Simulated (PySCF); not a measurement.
PySCF job for C6H8, SMILES C#C[C@@H]1C[C@@H]1C, PBE/def2-TZVP. Geometry optimised at B3LYP-D3(BJ)/def2-SVP. The structure was generated by enumeration; whether it is a known compound was not checked.

```python
import numpy as np
from pyscf import gto, scf, dft, lo
from pyscf.data import radii
from pyscf.prop.polarizability import rks as pol

mol = gto.M(
    atom='''
    C     2.23315279    0.18818613   -1.03929698
    C     1.37640369   -0.07946842   -0.22341147
    C     0.36272346   -0.39002894    0.75136956
    C    -0.83251939   -1.25524242    0.37581626
    C    -1.03875667    0.20559346    0.64221130
    C    -1.39173070    1.16206068   -0.47113385
    H     2.99341149    0.42150578   -1.75976050
    H     0.74650627   -0.51821706    1.76938324
    H    -0.88345576   -1.59327898   -0.66286694
    H    -1.17370922   -1.98734086    1.11231176
    H    -1.48623281    0.45068541    1.61174198
    H    -1.08333632    2.19049141   -0.22323523
    H    -2.47902314    1.16645588   -0.65152237
    H    -0.88979965    0.88309562   -1.40938098
    ''',
    basis='def2-TZVP',
    charge=0,
    spin=0,
    max_memory=1600,
    verbose=4,
)
mf = dft.RKS(mol, xc='pbe').density_fit(auxbasis='def2-universal-jkfit')
mf.grids.level = 3
mf.conv_tol = 1e-10
mf.max_cycle = 100
mf.kernel()
mf.analyze()

dm = mf.make_rdm1()
dma, dmb = (dm[0], dm[1]) if dm.ndim == 3 else (dm / 2, dm / 2)
S, Zs, sl = mol.intor('int1e_ovlp'), mol.atom_charges(), mol.aoslice_by_atom()[:, 2:]
def atom_sum(d, blocks=sl):
    return np.array([d[p0:p1].sum() for p0, p1 in blocks])
pop = {'Mulliken': (atom_sum(np.diag(dma @ S)), atom_sum(np.diag(dmb @ S)))}
for name, c in (('lowdin', lo.orth_ao(mol, 'lowdin', pre_orth_ao=None)), ('meta_lowdin', lo.orth_ao(mol, 'meta_lowdin'))):
    c = S @ c
    pop[name] = (atom_sum(np.diag(c.T @ dma @ c)), atom_sum(np.diag(c.T @ dmb @ c)))
orbo = mf.mo_coeff[:, mf.mo_occ > 0]
c = S @ lo.vec_lowdin(lo.iao.iao(mol, orbo), S)
ref = lo.iao.reference_mol(mol).aoslice_by_atom()[:, 2:]
pop['IAO'] = (atom_sum(np.diag(c.T @ dma @ c), ref), atom_sum(np.diag(c.T @ dmb @ c), ref))
for name, (a, b) in pop.items():
    print(name, 'charges', (Zs - a - b).round(4), 'spin', (a - b).round(4))
PS, RS = (dma + dmb) @ S, (dma - dmb) @ S
mayer = np.array([[(PS[a:b, c:d] * PS[c:d, a:b].T + RS[a:b, c:d] * RS[c:d, a:b].T).sum() for c, d in sl] for a, b in sl])
c = S @ lo.orth_ao(mol, 'lowdin', pre_orth_ao=None)
wa, wb = c.T @ dma @ c, c.T @ dmb @ c
wiberg = np.array([[2 * (wa[a:b, e:f]**2 + wb[a:b, e:f]**2).sum() for e, f in sl] for a, b in sl])
for i in range(mol.natm):
    for j in range(i):
        if max(mayer[i, j], wiberg[i, j]) > 0.1:
            print(f'bond order {mol.atom_symbol(j)}{j + 1}-{mol.atom_symbol(i)}{i + 1}: Mayer {mayer[i, j]:.3f}, Wiberg (Lowdin) {wiberg[i, j]:.3f}')
# multipoles about the centre of nuclear charge
Zn = np.array([gto.charge(mol.atom_pure_symbol(i)) for i in range(mol.natm)])
O = Zn @ mol.atom_coords() / Zn.sum()
R = mol.atom_coords() - O
with mol.with_common_orig(O):
    r, rr = mol.intor('int1e_r'), mol.intor('int1e_rr').reshape(3, 3, mol.nao, mol.nao)
dip = (Zs @ R - np.einsum('xij,ij->x', r, dma + dmb)) * 2.541746473
q2 = np.einsum('a,ax,ay->xy', Zs, R, R) - np.einsum('xyij,ij->xy', rr, dma + dmb)
quad = (1.5 * q2 - 0.5 * np.trace(q2) * np.eye(3)) * 1.3450342
print('dipole / D', dip.round(4), 'traceless quadrupole (Buckingham) / D A', quad.round(4))
# charges fitted to the electrostatic potential on shells of 1.4 to 2.0 van der Waals radii
rv = radii.VDW[Zn]
leb = dft.LebedevGrid.MakeAngularGrid(50)[:, :3]
pts = np.vstack([p for s in (1.4, 1.6, 1.8, 2.0) for i in range(mol.natm) for p in [mol.atom_coord(i) + s * rv[i] * leb]
                 for p in [p[(np.linalg.norm(p[:, None] - mol.atom_coords(), axis=2) >= s * rv - 1e-6).all(1)]]])
A = 1 / np.linalg.norm(pts[:, None] - mol.atom_coords(), axis=2)
V = A @ Zs - np.hstack([np.einsum('gij,ij->g', mol.intor('int1e_grids', grids=p), dma + dmb) for p in np.array_split(pts, 40)])
n = mol.natm
esp = np.linalg.solve(np.block([[A.T @ A, np.ones((n, 1))], [np.ones((1, n)), np.zeros((1, 1))]]), np.r_[A.T @ V, mol.charge])[:n]
print('ESP charges', esp.round(4))
p = pol.Polarizability(mf)
p.max_cycle_cphf = 60
try:
    alpha = p.polarizability()
except RuntimeError as err:
    print('polarisability failed:', err)
```

It prints:

```
PySCF version 2.14.0

[INPUT] verbose = 4
[INPUT] num. atoms = 14
[INPUT] num. electrons = 44
[INPUT] charge = 0
[INPUT] spin (= nelec alpha-beta = 2S) = 0
[INPUT] symmetry False subgroup None
[INPUT] Mole.unit = angstrom
[INPUT] Symbol           X                Y                Z      unit          X                Y                Z       unit  Magmom
[INPUT]  1 C      2.233152790000   0.188186130000  -1.039296980000 AA    4.220047167408   0.355620246142  -1.963986654288 Bohr   0.0
[INPUT]  2 C      1.376403690000  -0.079468420000  -0.223411470000 AA    2.601026010941  -0.150173549352  -0.422186491386 Bohr   0.0
[INPUT]  3 C      0.362723460000  -0.390028940000   0.751369560000 AA    0.685447998355  -0.737047877254   1.419882686735 Bohr   0.0
[INPUT]  4 C     -0.832519390000  -1.255242420000   0.375816260000 AA   -1.573233640490  -2.372064393736   0.710189804558 Bohr   0.0
[INPUT]  5 C     -1.038756670000   0.205593460000   0.642211300000 AA   -1.962965616365   0.388515332402   1.213603471101 Bohr   0.0
[INPUT]  6 C     -1.391730700000   1.162060680000  -0.471133850000 AA   -2.629989862149   2.195976425326  -0.890313944512 Bohr   0.0
[INPUT]  7 H      2.993411490000   0.421505780000  -1.759760500000 AA    5.656727894226   0.796530484121  -3.325465389828 Bohr   0.0
[INPUT]  8 H      0.746506270000  -0.518217060000   1.769383240000 AA    1.410692400571  -0.979288316477   3.343649732996 Bohr   0.0
[INPUT]  9 H     -0.883455760000  -1.593278980000  -0.662866940000 AA   -1.669489429569  -3.010860912226  -1.252636973629 Bohr   0.0
[INPUT] 10 H     -1.173709220000  -1.987340860000   1.112311760000 AA   -2.217988975677  -3.755529941558   2.101964591533 Bohr   0.0
[INPUT] 11 H     -1.486232810000   0.450685410000   1.611741980000 AA   -2.808572968243   0.851671993237   3.045750925664 Bohr   0.0
[INPUT] 12 H     -1.083336320000   2.190491410000  -0.223235230000 AA   -2.047208945594   4.139428843112  -0.421853446054 Bohr   0.0
[INPUT] 13 H     -2.479023140000   1.166455880000  -0.651522370000 AA   -4.684674791059   2.204282149589  -1.231198843328 Bohr   0.0
[INPUT] 14 H     -0.889799650000   0.883095620000  -1.409380980000 AA   -1.681477644234   1.668808863603  -2.663344057371 Bohr   0.0

nuclear repulsion = 208.985243208712
number of shells = 98
number of NR pGTOs = 340
number of NR cGTOs = 234
basis = def2-TZVP
ecp = {}


[settings echo left out]
init E= -233.557553067524
  HOMO = -0.306615334712794  LUMO = -0.0692373598430274  gap/eV = 6.45938
cycle= 1 E= -233.024390779552  delta_E= 0.533  |g|= 0.586  |ddm|= 3.31
  HOMO = -0.128243085471654  LUMO = 0.0378635210515945  gap/eV = 4.51999
cycle= 2 E= -232.930772717847  delta_E= 0.0936  |g|= 0.823  |ddm|= 2.59
  HOMO = -0.218746370036322  LUMO = -0.00598034556099453  gap/eV = 5.78966
cycle= 3 E= -233.113521163615  delta_E= -0.183  |g|= 0.139  |ddm|=  2.1
  HOMO = -0.220402004042166  LUMO = -0.00587288283333794  gap/eV = 5.83763
cycle= 4 E= -233.114530598868  delta_E= -0.00101  |g|= 0.123  |ddm|= 0.188
  HOMO = -0.218966112201226  LUMO = -0.00540189865258364  gap/eV = 5.81138
cycle= 5 E= -233.11819495587  delta_E= -0.00366  |g|= 0.028  |ddm|= 0.0867
  HOMO = -0.217805028544757  LUMO = -0.00434932866128581  gap/eV = 5.80843
cycle= 6 E= -233.118379876668  delta_E= -0.000185  |g|= 0.00786  |ddm|= 0.0307
  HOMO = -0.21814958299752  LUMO = -0.00467925847245741  gap/eV = 5.80882
cycle= 7 E= -233.11839547052  delta_E= -1.56e-05  |g|= 0.00142  |ddm|= 0.0106
  HOMO = -0.218163074294664  LUMO = -0.00470650500574386  gap/eV = 5.80845
cycle= 8 E= -233.118396029023  delta_E= -5.59e-07  |g|= 0.000235  |ddm|= 0.0025
  HOMO = -0.218147459696796  LUMO = -0.00469357841018719  gap/eV = 5.80838
cycle= 9 E= -233.118396039525  delta_E= -1.05e-08  |g|= 0.000127  |ddm|= 0.000387
  HOMO = -0.218154789726281  LUMO = -0.00469836968974674  gap/eV = 5.80845
cycle= 10 E= -233.118396043456  delta_E= -3.93e-09  |g|= 1.92e-05  |ddm|= 0.000169
  HOMO = -0.21815456562061  LUMO = -0.00469833763369799  gap/eV = 5.80844
cycle= 11 E= -233.118396043556  delta_E= -1e-10  |g|= 4.03e-06  |ddm|= 4.01e-05
  HOMO = -0.218154168260399  LUMO = -0.0046981030012198  gap/eV = 5.80844
cycle= 12 E= -233.118396043559  delta_E= -3.07e-12  |g|= 1.93e-06  |ddm|= 7e-06
  HOMO = -0.218154489726551  LUMO = -0.00469829460198424  gap/eV = 5.80844
Extra cycle  E= -233.118396043558  delta_E= 9.66e-13  |g|= 3.23e-06  |ddm|= 5.33e-06
converged SCF energy = -233.118396043558
**** SCF Summaries ****
Total Energy =                        -233.118396043558278
Nuclear Repulsion Energy =             208.985243208711779
One-electron Energy =                 -726.377876655596538
Two-electron Energy =                  284.274237403326481
Two-electron Coulomb Energy =          319.435671554226246
DFT Exchange-Correlation Energy =      -35.161434150899758
HOMO-LUMO gap [eV] =                     5.808438923895021
**** MO energy ****
MO #1   energy= -9.91650380519812  occ= 2
MO #2   energy= -9.90515258269277  occ= 2
[...]
pop of  2 C 3dx2-y2       0.00204
pop of  2 C 4dxy          0.00022
pop of  2 C 4dyz          0.00006
pop of  2 C 4dz^2         0.00024
pop of  2 C 4dxz          0.00040
pop of  2 C 4dx2-y2       0.00013
pop of  2 C 4f-3          0.00019
pop of  2 C 4f-2          0.00017
pop of  2 C 4f-1          0.00010
pop of  2 C 4f+0          0.00032
pop of  2 C 4f+1          0.00089
pop of  2 C 4f+2          0.00032
pop of  2 C 4f+3          0.00039
pop of  3 C 1s            1.99985
pop of  3 C 2s            1.00373
pop of  3 C 3s            0.00252
pop of  3 C 4s            0.00090
pop of  3 C 5s            0.00008
pop of  3 C 2px           1.07378
pop of  3 C 2py           1.00399
pop of  3 C 2pz           1.12993
pop of  3 C 3px           0.00230
pop of  3 C 3py           0.00398
pop of  3 C 3pz           0.00282
pop of  3 C 4px           0.00040
pop of  3 C 4py           0.00032
pop of  3 C 4pz           0.00027
pop of  3 C 3dxy          0.00159
pop of  3 C 3dyz          0.00089
pop of  3 C 3dz^2         0.00211
pop of  3 C 3dxz          0.00038
pop of  3 C 3dx2-y2       0.00155
pop of  3 C 4dxy          0.00017
pop of  3 C 4dyz          0.00042
pop of  3 C 4dz^2         0.00026
pop of  3 C 4dxz          0.00013
pop of  3 C 4dx2-y2       0.00017
pop of  3 C 4f-3          0.00011
pop of  3 C 4f-2          0.00027
pop of  3 C 4f-1          0.00072
pop of  3 C 4f+0          0.00046
pop of  3 C 4f+1          0.00010
pop of  3 C 4f+2          0.00022
pop of  3 C 4f+3          0.00033
pop of  4 C 1s            1.99985
pop of  4 C 2s            0.96845
pop of  4 C 3s            0.00249
pop of  4 C 4s            0.00048
pop of  4 C 5s            0.00006
pop of  4 C 2px           1.01322
pop of  4 C 2py           0.98985
pop of  4 C 2pz           1.08196
pop of  4 C 3px           0.00265
pop of  4 C 3py           0.00298
pop of  4 C 3pz           0.00245
pop of  4 C 4px           0.00029
pop of  4 C 4py           0.00028
pop of  4 C 4pz           0.00040
pop of  4 C 3dxy          0.00204
pop of  4 C 3dyz          0.00049
pop of  4 C 3dz^2         0.00175
pop of  4 C 3dxz          0.00039
pop of  4 C 3dx2-y2       0.00102
pop of  4 C 4dxy          0.00016
pop of  4 C 4dyz          0.00030
pop of  4 C 4dz^2         0.00024
pop of  4 C 4dxz          0.00028
pop of  4 C 4dx2-y2       0.00029
pop of  4 C 4f-3          0.00013
pop of  4 C 4f-2          0.00022
pop of  4 C 4f-1          0.00058
pop of  4 C 4f+0          0.00012
pop of  4 C 4f+1          0.00053
pop of  4 C 4f+2          0.00021
pop of  4 C 4f+3          0.00036
pop of  5 C 1s            1.99985
pop of  5 C 2s            1.03080
pop of  5 C 3s            0.00225
pop of  5 C 4s            0.00079
pop of  5 C 5s            0.00002
pop of  5 C 2px           1.12612
pop of  5 C 2py           1.09339
pop of  5 C 2pz           1.07712
pop of  5 C 3px           0.00203
pop of  5 C 3py           0.00219
pop of  5 C 3pz           0.00241
pop of  5 C 4px           0.00033
pop of  5 C 4py           0.00032
pop of  5 C 4pz           0.00039
pop of  5 C 3dxy          0.00043
pop of  5 C 3dyz          0.00095
pop of  5 C 3dz^2         0.00077
pop of  5 C 3dxz          0.00065
pop of  5 C 3dx2-y2       0.00112
pop of  5 C 4dxy          0.00008
pop of  5 C 4dyz          0.00005
pop of  5 C 4dz^2         0.00039
pop of  5 C 4dxz          0.00014
pop of  5 C 4dx2-y2       0.00021
pop of  5 C 4f-3          0.00008
pop of  5 C 4f-2          0.00005
pop of  5 C 4f-1          0.00044
pop of  5 C 4f+0          0.00008
pop of  5 C 4f+1          0.00043
pop of  5 C 4f+2          0.00038
pop of  5 C 4f+3          0.00057
pop of  6 H 1s            0.81850
pop of  6 H 2s            0.00630
pop of  6 H 3s            0.00390
pop of  6 H 2px           0.00061
pop of  6 H 2py           0.00026
pop of  6 H 2pz           0.00057
pop of  7 H 1s            0.85260
pop of  7 H 2s            0.00459
pop of  7 H 3s            0.00283
pop of  7 H 2px           0.00035
pop of  7 H 2py           0.00022
pop of  7 H 2pz           0.00052
pop of  8 H 1s            0.86370
pop of  8 H 2s            0.00415
pop of  8 H 3s            0.00270
pop of  8 H 2px           0.00019
pop of  8 H 2py           0.00022
pop of  8 H 2pz           0.00054
pop of  9 H 1s            0.86590
pop of  9 H 2s            0.00430
pop of  9 H 3s            0.00259
pop of  9 H 2px           0.00025
pop of  9 H 2py           0.00039
pop of  9 H 2pz           0.00034
pop of  10 H 1s           0.87405
pop of  10 H 2s           0.00415
pop of  10 H 3s           0.00258
pop of  10 H 2px          0.00031
pop of  10 H 2py          0.00025
pop of  10 H 2pz          0.00050
pop of  11 H 1s           0.87260
pop of  11 H 2s           0.00370
pop of  11 H 3s           0.00243
pop of  11 H 2px          0.00009
pop of  11 H 2py          0.00051
pop of  11 H 2pz          0.00009
pop of  12 H 1s           0.87472
pop of  12 H 2s           0.00366
pop of  12 H 3s           0.00235
pop of  12 H 2px          0.00056
pop of  12 H 2py          0.00005
pop of  12 H 2pz          0.00011
pop of  13 H 1s           0.86926
pop of  13 H 2s           0.00352
pop of  13 H 3s           0.00248
pop of  13 H 2px          0.00022
pop of  13 H 2py          0.00007
pop of  13 H 2pz          0.00049
 [note: PySCF takes these on meta-Lowdin orbitals]
 ** Mulliken atomic charges  **
charge of    0C =     -0.24316
charge of    1C =     -0.03051
charge of    2C =     -0.11694
charge of    3C =     -0.23474
charge of    4C =     -0.07454
charge of    5C =     -0.34483
charge of    6H =      0.16986
charge of    7H =      0.13890
charge of    8H =      0.12850
charge of    9H =      0.12622
charge of   10H =      0.11816
charge of   11H =      0.12056
charge of   12H =      0.11855
charge of   13H =      0.12397
Dipole moment(X, Y, Z, Debye): -0.95773, -0.05837,  0.44289
Mulliken charges [-0.1541 -0.0166 -0.1955 -0.2069 -0.022  -0.3634  0.153   0.1139  0.1154
  0.1147  0.0973  0.1189  0.1185  0.1268] spin [0. 0. 0. 0. 0. 0. 0. 0. 0. 0. 0. 0. 0. 0.]
lowdin charges [-0.1158 -0.0997 -0.1953 -0.1834 -0.2218 -0.2887  0.1261  0.1644  0.1408
  0.1337  0.1494  0.1294  0.1271  0.1338] spin [0. 0. 0. 0. 0. 0. 0. 0. 0. 0. 0. 0. 0. 0.]
meta_lowdin charges [-0.2432 -0.0305 -0.1169 -0.2347 -0.0745 -0.3448  0.1699  0.1389  0.1285
  0.1262  0.1182  0.1206  0.1185  0.124 ] spin [0. 0. 0. 0. 0. 0. 0. 0. 0. 0. 0. 0. 0. 0.]
IAO charges [-0.2692 -0.0247 -0.1566 -0.2892 -0.1101 -0.4289  0.198   0.1695  0.1575
  0.1556  0.1481  0.1497  0.1478  0.1524] spin [0. 0. 0. 0. 0. 0. 0. 0. 0. 0. 0. 0. 0. 0.]
bond order C1-C2: Mayer 2.593, Wiberg (Lowdin) 2.915
bond order C1-C3: Mayer -0.045, Wiberg (Lowdin) 0.281
bond order C2-C3: Mayer 1.296, Wiberg (Lowdin) 1.299
bond order C2-C4: Mayer 0.034, Wiberg (Lowdin) 0.152
bond order C3-C4: Mayer 0.898, Wiberg (Lowdin) 1.164
bond order C2-C5: Mayer 0.009, Wiberg (Lowdin) 0.144
bond order C3-C5: Mayer 0.891, Wiberg (Lowdin) 1.113
bond order C4-C5: Mayer 0.973, Wiberg (Lowdin) 1.230
bond order C3-C6: Mayer -0.003, Wiberg (Lowdin) 0.120
bond order C4-C6: Mayer 0.031, Wiberg (Lowdin) 0.133
bond order C5-C6: Mayer 1.029, Wiberg (Lowdin) 1.272
bond order C1-H7: Mayer 1.008, Wiberg (Lowdin) 0.918
bond order C2-H7: Mayer -0.030, Wiberg (Lowdin) 0.126
bond order C3-H8: Mayer 0.966, Wiberg (Lowdin) 0.791
bond order C4-H9: Mayer 0.958, Wiberg (Lowdin) 0.861
bond order C4-H10: Mayer 0.942, Wiberg (Lowdin) 0.869
bond order C5-H11: Mayer 0.940, Wiberg (Lowdin) 0.810
bond order C6-H12: Mayer 0.965, Wiberg (Lowdin) 0.897
bond order C6-H13: Mayer 0.965, Wiberg (Lowdin) 0.896
bond order C6-H14: Mayer 0.956, Wiberg (Lowdin) 0.887
dipole / D [-0.9577 -0.0584  0.4429] traceless quadrupole (Buckingham) / D A [[-0.7017  1.2632 -3.3117]
 [ 1.2632 -2.3439 -1.5187]
 [-3.3117 -1.5187  3.0456]]
ESP charges [-0.5213  0.1062 -0.1097 -0.394   0.1832 -0.6496  0.3125  0.1284  0.1848
  0.1434  0.0668  0.1725  0.1705  0.2061]
Isotropic polarizability 69.9156257664
Polarizability anisotropy 19.1402058271
```

The run converged. The polarizabilities are in bohr³. The anisotropy that PySCF prints uses only the diagonal elements of the tensor (xx 82.53, yy 61.93, zz 65.29), so it depends on the molecule's orientation. The off-diagonal elements are sizeable here (xy 2.52, xz −13.27, yz −5.71), and the true, rotationally invariant anisotropy is considerably larger.
